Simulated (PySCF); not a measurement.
Bonds: In1-C2, In1-C6, In1-N10, In1-N16, N10-C11, N10-C12, C12-N13, C12-N16, N13-C14, N13-C15, N16-C17. C2 carries H3, H4, H5; C6 carries H7, H8, H9; C11 carries H18, H19, H20; C14 carries H21, H22, H23; C15 carries H24, H25, H26; C17 carries H27, H28, H29.

All values are calculated (PySCF 2.14.0 with density-fitted response routines): shielding tensors at KT2/pcSseg-1 (def2-TZVP on In) (GIAO), PBE0-D3(BJ)/def2-SVP geometry. A single conformation, scalar relativity only through the core potential, no solvent, equivalent nuclei averaged.

Shifts are taken against calculated references (same method and geometry level): ¹³C (σref 183.22), ¹H (σref 31.18) against TMS; ¹⁵N (σref 264.30) against NH3.

```tsv
atoms	nucleus	count	δ (ppm)
H18/H19/H20/H27/H28/H29	¹H	6	?
H3/H4/H5/H7/H8/H9	¹H	6	-0.11
C12	¹³C	1	?
C2/C6	¹³C	2	?
N13	¹⁵N	1	72.2
H21/H22/H23/H24/H25/H26	¹H	6	2.85
C11/C17	¹³C	2	37.5
C14/C15	¹³C	2	39.9
N10/N16	¹⁵N	2	132.3
```

Q: Complete the table.

A: 
- C12: 164.0 ppm, carbon bonded to 3 N
- C2/C6: -8.9 ppm, carbon bonded to In, 3 H
- H18/H19/H20/H27/H28/H29: 2.76 ppm, hydrogen on a carbon bonded to N

In is described by an effective core potential, so it has no shielding of its own here; spin–orbit effects on the atoms bonded to it, which can be large, are absent, and the values of these neighbours are rough. Shifts are as computed, not scaled to solution data. Of 1313 compounds with measured shifts, 239 miss one by over three times the rms of a fit or turn the order of signals round; such compounds aren't used in these exercises. Experimental scales use liquid or dissolved standards, which lie at an offset from isolated NH3 (liquid NH3: subtract about 20 ppm).

Timing: the KT2/pcSseg-1 In:def2-TZVP NMR shielding run behind this (29 atoms in its input) took 1.8 min of wall time on 2 threads of Intel Xeon Platinum 8259CL, with a peak memory of 2.3 GiB. The host was shared with other jobs, which can slow a run.
